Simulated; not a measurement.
Np+, configuration [Rn] 5f4 6d1 7d1 (not the ground configuration). All-electron calculation, Dirac Kohn-Sham, PBEsol, spin-unpolarised, spherical densities, point nucleus; open shells fill j = l - 1/2 first. Program: a radial shooting solver on a logarithmic mesh with Libxc functionals.

Normalised radial functions P(r) = r R(r) (large component), r in bohr:

r	5d5/2	6p1/2	6p3/2
0.001485	0.0000	0.0165	0.0026
0.002095	0.0001	0.0229	0.0047
0.002931	0.0003	0.0320	0.0086
0.004135	0.0009	0.0455	0.0155
0.005786	0.0022	0.0642	0.0269
0.008162	0.0057	0.0905	0.0456
0.01142	0.0137	0.1226	0.0730
0.01598	0.0319	0.1560	0.1086
0.02254	0.0716	0.1766	0.1454
0.03155	0.1458	0.1564	0.1601
0.0445	0.2691	0.0629	0.1172
0.06227	0.4147	-0.0968	-0.0062
0.08784	0.4896	-0.2350	-0.1687
0.1229	0.3203	-0.1739	-0.2093
0.1734	-0.1732	0.1332	0.0050
0.2426	-0.6486	0.3425	0.2823
0.3395	-0.5213	0.0634	0.1939
0.4789	0.3470	-0.4412	-0.2795
0.6701	1.1404	-0.3510	-0.4330
0.9453	1.1379	0.3983	0.1154
1.323	0.6032	0.9174	0.7457
1.866	0.1713	0.7721	0.8319
2.611	0.0251	0.3505	0.4833
3.683	0.0014	0.0808	0.1495
5.154	0.0000	0.0088	0.0235
7.212	0.0000	0.0003	0.0015
10.17	0.0000	0.0000	0.0000
14.24	0.0000	0.0000	0.0000
20.08	0.0000	0.0000	0.0000

5d5/2: eigenvalue -109.27 eV, 2 radial nodes at r = 0.156, 0.425 bohr, <r> = 0.875 bohr, 90 % of the charge inside 1.27 bohr. 6p1/2: eigenvalue -40.290 eV, 4 radial nodes at r = 0.0514, 0.152, 0.354, 0.800 bohr, <r> = 1.61 bohr, 90 % of the charge inside 2.31 bohr. 6p3/2: eigenvalue -30.663 eV, 4 radial nodes at r = 0.0615, 0.172, 0.395, 0.896 bohr, <r> = 1.84 bohr, 90 % of the charge inside 2.65 bohr.

The calculation behind this took 0.29 s (wall time) on one thread (processor not recorded).
